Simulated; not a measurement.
```yaml
crystal:
  periodic: [false, false, false]
  atoms:
    - {symbol: Co, position_ang: [0.075697, 0.006017, -0.076542]}
    - {symbol: S, position_ang: [0.755210, -1.090823, 1.805114]}
    - {symbol: H, position_ang: [-0.347664, -1.745141, 2.237963]}
    - {symbol: C, position_ang: [0.356711, -0.641168, -1.806766]}
    - {symbol: O, position_ang: [0.497264, -1.068011, -2.857648]}
    - {symbol: C, position_ang: [1.947091, 0.850443, 0.150273]}
    - {symbol: O, position_ang: [2.629548, 1.630456, 0.629892]}
    - {symbol: C, position_ang: [-0.635561, 1.684516, -0.346102]}
    - {symbol: O, position_ang: [-1.168912, 2.681984, -0.525434]}
    - {symbol: C, position_ang: [-1.601139, -0.853535, 0.217413]}
    - {symbol: O, position_ang: [-2.508236, -1.454739, 0.571828]}
basis:
  gaussian: {orbitals: def2-TZVP, initial_orbitals: start.molden}
magnetization: {spin_polarized: true, initial_magnetization: 2}
hamiltonian: {xc: {name: CAM-B3LYP}, dispersion: d4}
scf: {omitted_lower_state_checks: [starts]}
output: {orbitals: {seedname: orbitals}}
```

The file start.molden holds the orbitals of an earlier run on this structure, at another level or in another basis.

```sh
$ dft run in.yaml --threads 4 --pin off --events-out ev --progress --plain --max-ram 4787MiB
```

(1) Does this run fit into the memory that it is given?

Results:

(1) No. It has 336 basis functions, and the program plans for 6 GiB where 5 GiB are given.

The CAM-B3LYP-D4/def2-TZVP single point behind this (11 atoms in its input) lasted 4.7 s of wall time on 4 threads of Arm Neoverse V1. The host was shared, so the time is rough. The program was a development build.
